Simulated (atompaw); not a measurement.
Plane-wave convergence, PAW (atompaw) potential for U

atompaw 4.2.0.5 input, output lines left out:

```
U 92
GGA-PBESOL scalarrelativistic loggrid 2001 logderivrange -2 5 176
7 7 6 5 0 0
7 0 1
7 1 1
6 2 1
5 3 3
0 0 0
c
c
c
c
c
c
v
c
c
c
c
c
v
c
c
c
v
c
v
3
3.00 2.50 2.60 2.10
y
2.35
n
y
0.55
n
y
1.2
n
y
1.95
n
custom polynom2 7 10 vanderbiltortho sinc
4 -0.5 ultrasoft
3.00
3.00
3.00
3.00
3.00
3.00
2.00
3.00
```

The pseudo-atom Hamiltonian at the reference potential is diagonalised in spherical Bessel functions j_l(qr) that vanish at 20 bohr, with q² up to the cutoff. All-electron valence levels (Ry): 7s -0.3761, 7p -0.1322, 6d -0.2513, 5f -0.3486.

**Question.** How do the lowest levels (Ry) of each channel move with the cutoff, and are there ghosts?

**Answer.**

| cutoff (Ry) | s #1 | s #2 | p #1 | p #2 | d #1 | d #2 | f #1 | f #2 | Σ f·Δε (mRy) |
| --- | --- | --- | --- | --- | --- | --- | --- | --- | --- |
| 8 | -0.8069 | -0.3756 | -1.7570 | -0.1308 | -0.2375 | 0.0254 | 0.0734 | 0.1767 | 1281.6 |
| 18 | -1.4977 | -0.3760 | -1.7662 | -0.1321 | -0.2500 | 0.0244 | -0.2950 | 0.0739 | 162.1 |
| 35 | -1.5000 | -0.3761 | -1.7672 | -0.1322 | -0.2512 | 0.0243 | -0.3476 | 0.0738 | 3.2 |
| 55 | -1.5002 | -0.3761 | -1.7673 | -0.1322 | -0.2513 | 0.0243 | -0.3478 | 0.0738 | 2.2 |
| 90 | -1.5002 | -0.3761 | -1.7673 | -0.1322 | -0.2513 | 0.0243 | -0.3482 | 0.0738 | 1.1 |
| 140 | -1.5002 | -0.3761 | -1.7673 | -0.1322 | -0.2514 | 0.0243 | -0.3484 | 0.0738 | 0.4 |
| 400 | -1.5002 | -0.3761 | -1.7673 | -0.1322 | -0.2514 | 0.0243 | -0.3486 | 0.0738 | 0.0 |

Result: ghost states, extra bound levels that the all-electron valence spectrum of the same l lacks: p at -24.0 eV, s at -20.4 eV (a true bound ghost makes a file unfit for plane-wave use); 10 mRy is reached at 25 Ry and 1 mRy at 110 Ry.

Cost: the atompaw run behind this took 10 s of wall time on one thread (processor not recorded).
